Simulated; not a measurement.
`C[CH2][ZnH]` + `BS` → `B[S][ZnH]` + ethane at 600 K and 1 bar (ligand exchange at a Zn–C bond).

Computed with an electronic-structure code on PBE0-D4/def2-TZVP structures; ΔE is electronic, products minus reactants. CBS: MP2 limit from def2 TZ/QZ plus the TZ coupled-cluster correction, frozen cores. This one scheme is used for every species. Scalar relativity is left out up to krypton.

| species | CCSD(T)/CBS energy (Eh) | H − E (kJ/mol) | S (J/(mol·K)) |
| --- | --- | --- | --- |
| `C[CH2][ZnH]` | -1858.07157 | 230.7 | 365.8 |
| `BS` | -424.38198 | 108.7 | 286.1 |
| `B[S][ZnH]` | -2202.78318 | 117.6 | 366.2 |
| `CC` | -79.71954 | 228.8 | 274.9 |

H − E and S are ideal-gas, rigid-rotor, harmonic terms from PBE0-D4/def2-TZVP. 1 Eh = 2625.50 kJ/mol, R = 8.31446 J/(mol·K).

Problem. By hand: ΔE, ΔH, ΔS and ΔG.

Solution. ΔE = (-2202.78318) + (-79.71954) − (-1858.07157) − (-424.38198) = -0.04917 Eh = -129.1 kJ/mol. Δ(H − E) = 117.6 + 228.8 − 230.7 − 108.7 = 7.0, so ΔH = -122.1 kJ/mol. ΔS = 366.2 + 274.9 − 365.8 − 286.1 = -10.8 J/(mol·K). ΔG = -122.1 − 600 × (-10.8)/1000 = -115.6 kJ/mol.

Problem. By hand: the equilibrium constant, and the temperature at which ΔG would vanish if ΔH and ΔS stayed fixed.

Solution. log₁₀ K = −ΔG/(RT ln 10) = 10.1. ΔG = 0 at ΔH/ΔS = 11306 K, far beyond where these terms or the molecules hold.

The number of gas molecules stays the same, so ΔS is small and ΔH decides. A doubt of 5 kJ/mol in ΔE shifts log₁₀ K by 0.4 here. These are equilibria of isolated gas molecules and say nothing of rates. Largest T1 diagnostic: 0.017 (customary marks: 0.02 for closed shells, 0.045 for open ones).

Wall-clock times of runs on species here (5 to 9 atoms): PBE0-D4/def2-TZVP relaxation (4 runs), 2.7 to 28 s each; PBE0-D4/def2-TZVP vibrational analysis (4 runs), 8 to 71 s each. They ran on 2 to 4 threads of AMD EPYC 7R13 or Arm Neoverse V2 (where recorded). Some hosts were shared, and the program was a development build.
